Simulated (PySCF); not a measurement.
Series: strange bonding at carbon and silicon. Isolated molecules, 0 K electronic values unless said otherwise. Each species was relaxed from one start; no search for lower structures was made at this level. Strings in code marks are SMILES.

The numbers are results of PySCF 2.14.0 with B3LYP-D3(BJ)/def2-SVP, not measurements. All candidates: neutral, multiplicity 1. B3LYP has the VWN-RPA correlation part, as in Gaussian. Excitations are Tamm–Dancoff values on a coarser integration grid. The basis has no diffuse functions, so Rydberg states are missing or too high.

```json
{
  "HOMO–LUMO gap": "4.19 eV",
  "dipole_moment": "0.00 D",
  "T1 excitation (TDA)": "2.49 eV"
}
```

Question: Identify which member has these values.
A. disilyne with silyl groups `[SiH3][Si]#[Si][SiH3]` (relaxed to a folded form whose silyl groups lean over the central Si–Si bond, not the open trans-bent chain)
B. twistane `C1CC2CC3CCC2CC13`
C. pentasila[1.1.1]propellane `[SiH2]1[Si]23[SiH2][Si]12[SiH2]3`
D. [1.1.1]propellane `C1C23CC12C3`

Answer: C, pentasila[1.1.1]propellane `[SiH2]1[Si]23[SiH2][Si]12[SiH2]3`. The others give [1.1.1]propellane `C1C23CC12C3`: 7.41 eV, 0.00 D, 4.70 eV; disilyne with silyl groups `[SiH3][Si]#[Si][SiH3]`: 3.63 eV, 0.02 D, 2.00 eV; twistane `C1CC2CC3CCC2CC13`: 8.50 eV, 0.00 D, 7.44 eV
